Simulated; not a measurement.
Gas-phase electronic energies from the program, PBE0-D4/def2-TZVP geometries. CBS: MP2 limit from def2 TZ/QZ plus the TZ coupled-cluster correction, frozen cores. Functionals use def2-TZVPP. B3LYP here is the variant with VWN-RPA as its local correlation; programs differ in this. Elements past krypton have def2 core potentials. For Mg, Se, Sn outer-core shells are correlated without core-valence functions, which leaves a few kJ/mol of doubt a bond. Scalar relativity is left out up to krypton. Each species was taken in one conformer, which may not be the lowest.

Reaction (substitution at a C–S bond): `C[S][Mg][S]C` + `[Cl][SnH2][SeH]` → `C[Se][SnH2][Cl]` + `C[S][Mg][SH]`

(1) Is it downhill or uphill in electronic energy at CCSD(T)/CBS, and by how much? (Estimate.)

(2) What do these levels give: PBE-D4, ωB97X-V, PBE0, B3LYP, HF/def2-TZVPP, CCSD/CBS(def2)? (Best estimate.)

Largest T1 diagnostic among the species: 0.011.

Answers

(1) The calculation gave: Downhill: ΔE = -0.29 eV.

(2) The calculation gave: PBE-D4 -0.27, ωB97X-V -0.27, PBE0 -0.24, B3LYP -0.24, HF/def2-TZVPP -0.24, CCSD/CBS(def2) -0.28 eV.

In def2-TZVPP, CCSD(T) changes the Hartree–Fock value by −0.07 eV (the triples alone add −0.01 eV) and MP2 changes it by −0.10 eV. The D4 term adds −0.04 eV with B3LYP and −0.02 eV with PBE0; it sums over pairs of atoms, weighted by their polarisabilities, and B3LYP, whose exchange is more repulsive, gets the larger term.

Wall times of runs on species here (6 to 11 atoms): PBE-D4/def2-TZVPP single point (4 runs), 1.7 to 2.9 s each; wB97X-V/def2-TZVPP single point (4 runs), 5.5 to 10 s each; PBE0-D4/def2-TZVP relaxation (4 runs), 21 s to 1.9 min each; PBE0-D4/def2-TZVP vibrational analysis (3 runs), 94 s to 2.9 min each. They ran on 2 to 4 threads of various AMD EPYC, Arm Neoverse and Intel Xeon processors (where recorded). Some hosts were shared with other jobs. The program was a development build.
